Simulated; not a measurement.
Question: The uranium ion U6+, 86 electrons, occupied as [Rn]. Calculated with a radial shooting solver on a logarithmic mesh with Libxc functionals: scalar-relativistic Kohn-Sham, PBE, spin-polarised, spherical densities, finite nucleus; Fermi nuclear charge, rms radius 5.8571 fm. Some entries of the table are withheld. Estimate them.

orbital,occ.,eigenvalue (eV),<r> (bohr),<r^2> (bohr^2)
1s,2,-115994.8,0.01366,0.0002620
2s,2,-21753.25,0.05733,0.003913
2p,6,-18099.63,0.05340,0.003497
3s,2,-5550.740,0.1479,0.02506
3p,6,-4535.768,0.1521,0.02685
3d,10,-3651.671,0.1383,0.02236
4s,2,-1471.412,0.3203,0.1157
4p,6,-1139.546,0.3449,0.1350
4d,10,-804.4649,(1),0.1473
4f,14,(2),0.3543,0.1470
5s,2,-385.2967,0.6656,0.4947
5p,6,-282.1480,0.7471,0.6256
5d,10,-172.6529,0.8694,0.8557
6s,2,-114.4707,1.394,2.157
6p,6,-86.0467,1.630,(3)
5f,0,-71.7245,1.208,1.699
6d,0,-56.2995,2.067,4.767
7s,0,-49.6681,2.704,8.075

Answer: 
(1) 4d <r> (bohr): 0.3579
(2) 4f eigenvalue (eV): -449.4549
(3) 6p <r^2> (bohr^2): 2.951

The run behind this took 0.25 s of wall time on one thread (processor not recorded).
